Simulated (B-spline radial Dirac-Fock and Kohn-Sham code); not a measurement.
## Kohn-Sham estimates against Dirac-Fock for the levels of Am

System: the free americium atom, [Rn] 5f7 7s1 7p1 (an excited configuration).

The density-functional columns are spherical, spin-unpolarised Dirac-Kohn-Sham results without Breit or QED terms: −ε is minus the orbital energy of the initial state and ΔSCF the difference of two total energies. The reference in the last column comes from Dirac-Fock energy differences between relaxed states, corrected for Breit and QED terms. All numbers are from a B-spline atomic structure program, in eV; a selection of levels is shown. The Kohn-Sham columns are given as differences from the reference. For the 1s level of heavy atoms much of the gap between ΔSCF and the reference is the Breit and QED part, -824.5 eV here; for other levels the error of the functional can be larger.

| level | LDA −ε − DF | LDA ΔSCF − DF | Dirac-Fock |
| --- | --- | --- | --- |
| K (1s) | +13.8 | +824.0 | 124974.3 |
| L1 (2s) | -182.8 | -28.2 | 23817.7 |
| L2 (2p1/2) | -103.4 | +101.4 | 22955.0 |
| L3 (2p3/2) | -152.2 | +2.5 | 18514.4 |
| M1 (3s) | -116.9 | -71.9 | 6144.6 |
| M2 (3p1/2) | -90.8 | -41.4 | 5753.9 |
| M3 (3p3/2) | -93.2 | -52.0 | 4713.4 |
| M4 (3d3/2) | -68.0 | -17.4 | 4103.7 |
| M5 (3d5/2) | -71.3 | -23.4 | 3899.0 |
| N1 (4s) | -68.8 | -50.2 | 1632.4 |
| N2 (4p1/2) | -57.7 | -38.9 | 1453.9 |
| N3 (4p3/2) | -56.2 | -39.6 | 1175.9 |
| N4 (4d3/2) | -41.0 | -24.2 | 892.6 |
| N5 (4d5/2) | -40.8 | -24.5 | 842.0 |
| N6 (4f5/2) | -19.3 | -2.1 | 467.3 |
| N7 (4f7/2) | -19.7 | -2.8 | 454.2 |
| O1 (5s) | -25.0 | -16.4 | 377.4 |
| O2 (5p1/2) | -19.2 | -10.8 | 304.6 |
| O3 (5p3/2) | -20.5 | -12.9 | 237.4 |
| O4 (5d3/2) | -9.8 | -2.8 | 128.1 |
| O5 (5d5/2) | -9.9 | -3.0 | 118.0 |
| O6,7 (5f) | -2.1 | +3.2 | 6.23 |
| P2 (6p1/2) | -3.7 | +1.2 | 36.46 |
| P3 (6p3/2) | -3.3 | +1.1 | 25.46 |
| Q1 (7s) | -1.4 | +1.2 | 6.41 |
| Q2,3 (7p) | -1.2 | +0.5 | 3.02 |

Values without a named source are computed, but for edge energies of neutral atoms, which are taken from tables.
